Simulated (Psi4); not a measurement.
Calculation: SAPT0/jun-cc-pVDZ, frozen core (Psi4).

Psi4 input:

```
molecule {
0 1
F 0.69824619 -0.00000000 0.00000000
F -0.69824619 0.00000000 -0.00000000
--
0 1
F 0.35079792 -2.25926968 -2.32877378
Cl -0.54182924 -1.12045534 -3.10270537
units angstrom
symmetry c1
no_reorient
no_com
}
set basis jun-cc-pvdz
set scf_type df
set freeze_core true
energy('sapt0')
```

Part of the output:

```
    SAPT Results
  --------------------------------------------------------------------------------------------------------
    Electrostatics                 -0.44922137 [mEh]      -0.28189067 [kcal/mol]      -1.17943055 [kJ/mol]
      Elst10,r                     -0.44922137 [mEh]      -0.28189067 [kcal/mol]      -1.17943055 [kJ/mol]

    Exchange                        1.54138915 [mEh]       0.96723630 [kcal/mol]       4.04691667 [kJ/mol]
      Exch10                        1.54138915 [mEh]       0.96723630 [kcal/mol]       4.04691667 [kJ/mol]
      Exch10(S^2)                   1.54012725 [mEh]       0.96644444 [kcal/mol]       4.04360354 [kJ/mol]

    Induction                      -0.05628174 [mEh]      -0.03531733 [kcal/mol]      -0.14776769 [kJ/mol]
      Ind20,r                      -0.53422569 [mEh]      -0.33523168 [kcal/mol]      -1.40260937 [kJ/mol]
      Exch-Ind20,r                  0.54704707 [mEh]       0.34327722 [kcal/mol]       1.43627190 [kJ/mol]
      delta HF,r (2)               -0.06910312 [mEh]      -0.04336286 [kcal/mol]      -0.18143022 [kJ/mol]

    Dispersion                     -0.65148802 [mEh]      -0.40881491 [kcal/mol]      -1.71048157 [kJ/mol]
      Disp20                       -0.72533869 [mEh]      -0.45515690 [kcal/mol]      -1.90437647 [kJ/mol]
      Exch-Disp20                   0.07385067 [mEh]       0.04634199 [kcal/mol]       0.19389490 [kJ/mol]
      Disp20 (SS)                  -0.36266935 [mEh]      -0.22757845 [kcal/mol]      -0.95218823 [kJ/mol]
      Disp20 (OS)                  -0.36266935 [mEh]      -0.22757845 [kcal/mol]      -0.95218823 [kJ/mol]
      Exch-Disp20 (SS)              0.03713541 [mEh]       0.02330282 [kcal/mol]       0.09749901 [kJ/mol]
      Exch-Disp20 (OS)              0.03671526 [mEh]       0.02303917 [kcal/mol]       0.09639589 [kJ/mol]

  Total HF                          1.03588604 [mEh]       0.65002830 [kcal/mol]       2.71971843 [kJ/mol]
  Total SAPT0                       0.38439802 [mEh]       0.24121340 [kcal/mol]       1.00923686 [kJ/mol]
```
